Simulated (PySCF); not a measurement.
Computed shifts of a molecule C2H5N3Si, B3LYP/pcSseg-1 in PySCF, GIAO, gas phase, atoms alike by connectivity averaged where their shifts nearly agree, in ppm (number of nuclei): ¹⁵N: 436.5 (1), 425.7 (1), 19.3 (1). ²⁹Si: 3.3 (1). ¹³C: 178.7 (1), 175.4 (1). ¹H: 8.56 (1), 8.47 (1), 5.29 (1), 1.52 (1), 0.87 (1). References: ¹⁵N against NH3 (σ = 265.5 ppm); ²⁹Si against TMS (σ = 338.7 ppm); ¹³C against TMS (σ = 181.3 ppm); ¹H against TMS (σ = 31.68 ppm), references at their B3LYP-D3(BJ)/def2-TZVP geometries, non-relativistic. The structure is a stationary point at B3LYP-D3(BJ)/def2-SVP. Other conformers were not sampled.

**Question.** Identify the compound among the candidates.
A. N#C/N=C\[SiH2]N
B. N#C/C=N/[SiH2]N
C. N[Si@H]1C=NC=N1
D. N[SiH]1N=CC=N1

**Answer.** D, N[SiH]1N=CC=N1
